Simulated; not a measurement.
Consider the ligand exchange at the Si–C bond: `FC([SiH3])[SiH2]Cl` + `C=N` → `C=N[SiH2]Cl` + `FC[SiH3]`.

Gas-phase electronic energies from the program, PBE0-D4/def2-TZVP geometries. CCSD(T)/CBS is the MP2 limit (def2-TZVPP, def2-QZVPP) plus CCSD(T) − MP2 in def2-TZVPP, frozen cores. This one scheme is used for every species. DFT in def2-TZVPP. B3LYP here is the variant with VWN-RPA as its local correlation; programs differ in this. One conformer a species, not always the lowest.

CCSD(T)/CBS gives -60.4 kJ/mol.

Task: Another level gave -58.0 kJ/mol. Which?
A. HF/def2-TZVPP
B. B3LYP/def2-TZVPP
C. r2SCAN/def2-TZVPP
D. PBE/def2-TZVPP

Result: D. PBE -58.0, B3LYP -67.5, r2SCAN -62.5, HF/def2-TZVPP -77.2 kJ/mol.

Largest T1 diagnostic among the species: 0.012.

The D4 term adds +4.0 kJ/mol with B3LYP and +2.4 kJ/mol with PBE0; it sums over pairs of atoms, weighted by their polarisabilities, and B3LYP, whose exchange is more repulsive, gets the larger term. In def2-TZVPP, CCSD(T) changes the Hartree–Fock value by +17.7 kJ/mol (the triples alone add +1.8 kJ/mol) and MP2 changes it by +12.5 kJ/mol.

CCSD(T)/CBS has its own doubt, a few kJ/mol and more with outer-core shells, so smaller differences from it don't rank the levels.

Wall times of runs on species here (5 to 11 atoms): PBE0-D4/def2-TZVPP single point (4 runs), 0.8 to 4.6 s each on 2 to 4 threads; PBE0-D4/def2-TZVP vibrational analysis (3 runs), 11 s to 2 min each on 2 threads. They ran on Arm Neoverse V1 or Arm Neoverse V2 (where recorded). Some hosts were shared, so the times are rough. The program was a development build.
